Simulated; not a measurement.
Results of a calculation; reference values are marked as such.
All-electron atom: Cm II in [Rn] 5f7 7s2. Code: a radial shooting solver on a logarithmic mesh with Libxc functionals. Model: scalar-relativistic Kohn-Sham, PBE, spin-polarised, spherical densities, finite nucleus; open shells are filled with parallel spins first (spin-orbit coupling, left out, can overturn this in heavy ions); Fermi nuclear charge, rms radius 5.8153 fm; hard spherical wall at 3 bohr.

Radial electron density D(r) = 4 pi r^2 rho(r):

r (bohr),D(r) (e/bohr),spin D(r)
0.002369,72.76,-0.000265
0.002714,82.57,-0.000296
0.003109,92.78,-0.000327
0.003562,103.1,-0.000356
0.004114,113.7,-0.000384
0.004713,122.8,-0.000407
0.0054,130.6,-0.000426
0.006186,136.5,-0.000443
0.007088,139.9,-0.000462
0.00812,140.6,-0.000489
0.009378,138.5,-0.000543
0.01074,134.3,-0.000636
0.01231,129.2,-0.000795
0.0141,124.7,-0.00105
0.01616,122.8,-0.00142
0.01866,125.7,-0.00196
0.02138,134.1,-0.00260
0.02449,147.7,-0.00335
0.02806,164.3,-0.00413
0.03215,179.8,-0.00484
0.03683,189.7,-0.00527
0.04254,190.0,-0.00500
0.04873,180.6,-0.00305
0.05583,166.1,0.00278
0.06397,154.2,0.0172
0.07329,151.9,0.0488
0.08396,161.5,0.112
0.09697,177.4,0.233
0.1111,185.6,0.418
0.1273,177.4,0.683
0.1458,154.2,1.01
0.1671,128.7,1.36
0.1929,116.2,1.64
0.221,122.2,1.70
0.2532,133.8,1.50
0.2901,134.3,1.02
0.3324,116.3,0.435
0.3808,87.65,0.0137
0.4398,61.59,0.108
0.5039,49.24,0.931
0.5773,45.75,2.42
0.6614,43.53,4.22
0.7578,38.38,5.81
0.8682,31.20,6.72
1.003,24.18,6.76
1.149,19.14,6.04
1.316,15.18,4.88
1.508,11.86,3.57
1.727,9.200,2.35
1.979,7.060,1.35
2.286,4.500,0.578
2.619,1.588,0.145

D(r) has 4 maxima, at r = 0.00786, 0.0399, 0.112, 0.272 bohr, and minima at 0.0162, 0.0704, 0.196 bohr, inside which lie 1.83, 10.81, 30.21 electrons.

Timing: the run behind this took 0.41 s on one thread (processor not recorded).
